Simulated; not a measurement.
Consider the formal exchange of groups at the Al–O bond: `[OH][AlH][O]CF` + `BC` → `C[BH][AlH][OH]` + `OCF`.

Isolated molecules relaxed with PBE0-D4/def2-TZVP; ΔE leaves out vibrations. CBS: MP2 limit from def2 TZ/QZ plus the TZ coupled-cluster correction, frozen cores. This one scheme is used for every species. DFT in def2-TZVPP. One conformer a species, not always the lowest.

| species | r2SCAN0 energy (Eh) |
| --- | --- |
| `[OH][AlH][O]CF` | -533.26505 |
| `BC` | -65.91010 |
| `C[BH][AlH][OH]` | -384.17230 |
| `OCF` | -214.93381 |

Work out ΔE.

ΔE = (-384.17230) + (-214.93381) − (-533.26505) − (-65.91010) = 0.06904 Eh = +181.3 kJ/mol. CCSD(T)/CBS gives +177.9 kJ/mol.

Largest T1 diagnostic among the species: 0.013.

From PBE to PBE0 (25 % exact exchange), in def2-TZVPP and without D4, ΔE moves by +5.3 kJ/mol. In def2-TZVPP, CCSD(T) changes the Hartree–Fock value by −14.4 kJ/mol (the triples alone add −1.5 kJ/mol) and MP2 changes it by −4.7 kJ/mol. Leaving LDA and LC-ωPBE aside and taking each functional with its dispersion term where it has one, the values, not all of them listed here, spread over 28.5 kJ/mol, from PBE-D4 to BHLYP-D4. LDA lies +5.4 kJ/mol from PBE without D4.

Wall times of runs on species here (6 to 10 atoms): PBE-D4/def2-TZVPP single point (4 runs), 0.85 to 2.9 s each; PBE0-D4/def2-TZVP vibrational analysis (4 runs), 24 s to 2.4 min each. They ran on 2 threads of Arm Neoverse V2 (where recorded). Some hosts were shared with other jobs. The program was a development build.
